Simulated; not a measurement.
Calculated with an electronic-structure code (gas phase, PBE0-D4/def2-TZVP geometries, no zero-point term in ΔE). CBS: MP2 limit from def2 TZ/QZ plus the TZ coupled-cluster correction, frozen cores. This one scheme is used for every species. Functionals use def2-TZVPP. B3LYP here is the variant with VWN-RPA as its local correlation; programs differ in this. For Br outer-core shells are correlated without core-valence functions, which leaves a few kJ/mol of doubt a bond. Scalar relativity is left out up to krypton. Each species was taken in one conformer, which may not be the lowest.

`[Cl][AlH][SiH]1CO1` + HBr → `Br[SiH]1CO1` + `[AlH2][Cl]`  (cleavage of the Si–Al bond)

`[Cl][AlH][SiH]1CO1`:

Z-matrix (Å, degrees):
```
Si
Al 1 2.433
O 1 1.686 2 114.9
C 1 1.827 2 119.0 3 54.6
H 1 1.488 2 121.4 3 -143.8
Cl 2 2.096 1 114.2 3 -31.1
H 2 1.579 1 127.5 3 151.3
H 4 1.088 1 121.9 2 2.5
H 4 1.089 1 119.9 2 159.3
```

HBr:

Cartesian coordinates in Å:
```
Br -0.647 0.246 0.159
H 0.647 -0.246 -0.159
```

`Br[SiH]1CO1`:

Cartesian coordinates in Å:
```
Br -0.163 -0.928 -2.473
Si 0.196 -0.707 -0.320
C -0.031 0.859 0.528
O -1.058 -0.217 0.625
H 1.023 -1.828 0.156
H 0.430 1.086 1.487
H -0.397 1.735 -0.003
```

`[AlH2][Cl]`:

Cartesian coordinates in Å:
```
Al 0.028 -0.087 -0.132
Cl -0.335 1.051 1.592
H -1.105 -1.074 -0.604
H 1.413 0.111 -0.856
```

```tsv
level	ΔE (eV)
B97M-V	-1.00
ωB97M-V	-1.01
B3LYP	-0.92
LC-ωPBE	-0.93
CCSD/def2-TZVPP	-0.93
CCSD(T)/def2-TZVPP	-0.90
HF/CBS(def2)	-1.14
CCSD/CBS(def2)	-0.98
```

Question: What does CCSD(T)/CBS give? (An estimate is asked.)

Answer: the program gave: -0.95 eV. The listed levels differ from it by -0.05, -0.06, 0.03, 0.02, 0.02, 0.05, -0.19, -0.03 eV.

Largest T1 diagnostic among the species: 0.015.

Leaving LDA and LC-ωPBE aside and taking each functional with its dispersion term where it has one, the values, not all of them listed here, spread over 0.26 eV, from ωB97M-V to PBE-D4. From r2SCAN to r2SCAN0 (25 % exact exchange), in def2-TZVPP and without D4, ΔE moves by −0.05 eV.

CCSD(T)/CBS has its own doubt, a few kJ/mol and more with outer-core shells, so smaller differences from it don't rank the levels.

Wall-clock times of runs on species here (2 to 9 atoms): PBE-D4/def2-TZVPP single point (4 runs), 0.5 to 2.7 s each; LC-wPBE/def2-TZVPP single point (4 runs), 0.55 to 2.8 s each; B97M-V/def2-TZVPP single point (4 runs), 1.4 to 9 s each; wB97M-V/def2-TZVPP single point (4 runs), 1.5 to 11 s each; CCSD(T)/def2-TZVPP single point (4 runs), 0.85 to 83 s each; PBE0-D4/def2-TZVP vibrational analysis (4 runs), 2.9 s to 2.6 min each. They ran on 2 to 4 threads of various AMD EPYC and Arm Neoverse processors (where recorded). Some hosts were shared, and the program was a development build.
